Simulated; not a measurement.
Polarisability of neutral rutherfordium, [Rn] 5f14 6d2 7s2, at imaginary frequency. Calculated with a radial shooting solver on a logarithmic mesh with Libxc functionals: scalar-relativistic Kohn-Sham, LB94 model potential, spin-unpolarised, spherical densities, finite nucleus; Fermi nuclear charge, rms radius 5.95 fm (estimated from 0.836 A^(1/3) + 0.57 fm). Response by self-consistent Sternheimer equations with the Hartree and adiabatic LDA kernel, the relativistic mass of each level held fixed and spin-orbit coupling left out.

w (hartree),alpha1(iw) (bohr^3)
0.00266,68.82
0.0143,68.25
0.0360,65.45
0.0697,59.06
0.118,49.75
0.186,38.88
0.280,28.09
0.413,19.08
0.605,12.47
0.892,7.963
1.35,4.934
2.12,2.867
3.59,1.463
6.94,0.5727
17.5,0.1285

Static values: alpha1 = 68.84 bohr^3 (10.20 angstrom^3; uncoupled 132.1). C6 = 822.9, triple-dipole C9 = 37690 atomic units. One-pole (London) frequency 4 C6 / (3 alpha1^2) = 0.232 hartree, against 0.230 for minus the highest occupied eigenvalue. Recommended static value: 112 bohr^3 (Schwerdtfeger and Nagle, 2023 table).

Beside tabulated values, note that spin-unpolarised runs miss the spin-polarisation part of the exchange energy of open shells.

Timing: the run behind this needed 1.4 s (wall time) on one thread (processor not recorded).
